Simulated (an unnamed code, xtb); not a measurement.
One start relaxed at several levels (xtb for GFN2-xTB, else the unnamed code in def2-TZVP; the unnamed code runs restricted): C2H9FSi2 (intended: SMILES FC[SiH2]C[SiH3]), force-field geometry of the drawing.

```xyz
14

F      0.8958     2.3356     0.6114
C      0.8126     1.6831    -0.6035
Si    -0.7767     0.7036    -0.6791
C     -0.8740    -0.5019     0.7470
Si     0.4420    -1.8165     0.5726
H      1.6785     0.9996    -0.7169
H      0.8237     2.4287    -1.4246
H     -1.9125     1.6333    -0.5946
H     -0.8465    -0.0278    -1.9529
H     -0.7310     0.0420     1.7031
H     -1.8720    -0.9859     0.7458
H      0.2819    -2.5057    -0.7165
H      0.3036    -2.7888     1.6666
H      1.7747    -1.1994     0.6416
```
Charge 0, spin multiplicity 1.

Bonds are judged by distance (1.2 times the sum of covalent radii, 1.32 for bridging hydrogen, 1.5 where pieces are held stiffly; atoms across a flat four-ring of two O, N, S or halogen bridges, and doubly bridged s-block atoms, are not joined).

```tsv
level	first stationary point	lowering from it (kcal/mol)	final structure	point group	C–F bonds (Å)	C–Si bonds (Å)	C–H bonds (Å)	lowest mode (cm⁻¹)	rough cost (core-s, shared machine)
GFN2-xTB	minimum	0.0	same bonds	C1	1.383	1.895 to 1.918	1.090 to 1.093	26	-
PBE	minimum	0.0	same bonds	C1	1.416	1.882 to 1.907	1.102 to 1.103	36	500
PBE0	minimum	0.0	same bonds	C1	1.395	1.870 to 1.896	1.095 to 1.096	34	800
```
